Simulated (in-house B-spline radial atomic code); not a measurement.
Atomic self-consistent-field run: Sm³⁺. Method: scalar-relativistic (X2C) AM05, spin-polarised, spherical fractional occupations, Fermi nucleus of rms radius 5.0819 fm. Calculated with an all-electron radial atomic-structure program (B-spline basis).

Command:
```bash
python run_scf.py task.json out
```
Settings (nuclear radius in fm, mass in u):
```
Z                62
configuration    [Xe] 4f5
hamiltonian      x2c
method           am05
spin_polarised   True
nucleus          fermi
rms_radius       5.0819
atomic_mass      151.91974
speed_of_light   137.035999084
```

Output (hartree, bohr):
```
 radial grid: 73 intervals, B-splines of order 8, outer radius 39.1892 bohr

 iter        energy (Eh)    residual
    1      -10391.906663    6.27e-01
    2      -10399.503908    8.80e-01
    3      -10416.913367    1.79e-01
    4      -10417.484023    5.40e-02
    5      -10417.541252    1.88e-02
    6      -10417.548115    2.19e-03
    7      -10417.548177    1.42e-03
    8      -10417.548234    6.57e-05
    9      -10417.548234    6.49e-06
   10      -10417.548234    2.51e-07

 total energy                    -10417.54823
 kinetic                           11296.8935
 electron-nucleus                 -25475.3665
 Hartree                            3991.0695
 exchange-correlation               -230.1447

 orbital      occ     eigenvalue          <r>       <r^2>       <1/r>       r_max
 1s up      1.000     -1710.4666    0.0220627 0.000672424      73.457     0.01367
 1s down    1.000     -1710.4666    0.0220627 0.000672424      73.457     0.01367
 2s up      1.000      -280.5094    0.0964317   0.0110393     16.9127      0.0821
 2s down    1.000      -280.5075    0.0964302   0.0110388      16.913      0.0821
 2p up      3.000      -250.8484    0.0850989  0.00885579     15.0691     0.06594
 2p down    3.000      -250.8470    0.0850975  0.00885541     15.0693     0.06594
 3s up      1.000       -62.3952      0.25495   0.0744054     6.05477      0.2341
 3s down    1.000       -62.3292     0.254778   0.0743034     6.05989       0.234
 3p up      3.000       -53.0829     0.253122   0.0743596     5.53805      0.2292
 3p down    3.000       -53.0174     0.252915   0.0742359     5.54297      0.2291
 3d up      5.000       -40.2465     0.231206   0.0629034     5.21273      0.1877
 3d down    5.000       -40.1955     0.230957   0.0627567     5.21726      0.1876
 4s up      1.000       -13.3630     0.578981    0.378591      2.5091      0.5399
 4s down    1.000       -13.2095     0.578893     0.37847     2.50873      0.5398
 4p up      3.000       -10.2865     0.612096    0.426329     2.27076      0.5628
 4p down    3.000       -10.1335     0.612066    0.426324     2.27028      0.5626
 4d up      5.000        -5.9212      0.66816    0.517903     1.98564      0.5872
 4d down    5.000        -5.7687     0.668785    0.519201     1.98391      0.5869
 5s up      1.000        -2.6434      1.37014     2.10579    0.979941       1.243
 5s down    1.000        -2.5591      1.38816     2.16195    0.963737       1.254
 5p up      3.000        -1.8642      1.57016     2.78053    0.835331       1.395
 5p down    3.000        -1.8013      1.59678     2.87573    0.817941       1.414
 4f up      5.000        -1.2479     0.894326     1.02311     1.44904      0.6044
```


One-electron X2C: radii and densities carry no picture-change correction, so inner-shell <1/r> comes out high (for 1s by about 2 % at Z = 33, 5 % at 54, 10 % at 75, 30 % at 118) and <r> low.

The calculation behind this took 0.17 s of wall time on one thread (processor not recorded).
